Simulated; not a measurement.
Reactions of `F[Si](F)(Cl)Cl`.

Program: an electronic-structure code. Geometries: PBE0-D4/def2-TZVP. ΔE: electronic, gas phase. CBS: MP2 limit from def2 TZ/QZ plus the TZ coupled-cluster correction, frozen cores. This one scheme is used for every species. def2 core potentials past Kr. For Ge, Sn outer-core shells are correlated without core-valence functions, which leaves a few kJ/mol of doubt a bond. Scalar relativity is left out up to krypton. One conformer a species, not always the lowest.

Problem. Order these by ΔE at CCSD(T)/CBS, lowest first. (An estimate is asked.)
A. `F[Si](F)(Cl)Cl` + H₂ → `F[SiH](Cl)Cl` + H–F
B. `F[Si](F)(Cl)Cl` + `[SiH3]Cl` → `F[Si](F)(Cl)[SiH2]Cl` + HCl
C. `F[Si](F)(Cl)Cl` + `O[SiH2]O[SiH2][SiH3]` → `O[SiH2]O[Si](F)(Cl)Cl` + `F[SiH2][SiH3]`
D. `F[Si](F)(Cl)Cl` + `[OH][GeH3]` → `F[Si](Cl)(Cl)[O][GeH3]` + H–F
E. `F[Si](F)(Cl)Cl` + `CN[CH2][GeH3]` → `F[Si](Cl)(Cl)[GeH3]` + `CNCF`
F. `F[Si](F)(Cl)Cl` + acetic acid → `CC(=O)O[Si](F)(Cl)Cl` + H–F
G. `F[Si](F)(Cl)Cl` + `S[SiH2]Cl` → `F[Si](F)(Cl)S[SiH2]Cl` + HCl
H. `F[Si](F)(Cl)Cl` + `O[SiH2][CH2][SnH3]` → `O[SiH2][Si](F)(Cl)Cl` + `F[CH2][SnH3]`

Solution. C (-0.10 eV), D (+0.03 eV), G (+0.33 eV), F (+0.55 eV), B (+1.09 eV), A (+1.26 eV), E (+1.62 eV), H (+2.99 eV).

Largest T1 diagnostic: 0.015, for `CC(=O)O`.

Wall-clock times of runs on species here: PBE0-D4/def2-TZVP vibrational analysis (17 runs), 0.15 s to 3.4 min each. They ran on 2 to 4 threads of various AMD EPYC, Arm Neoverse and Intel Xeon processors (where recorded), plus one NVIDIA H100 GPU for 3 of the runs. Some shared hosts and GPUs; development build.
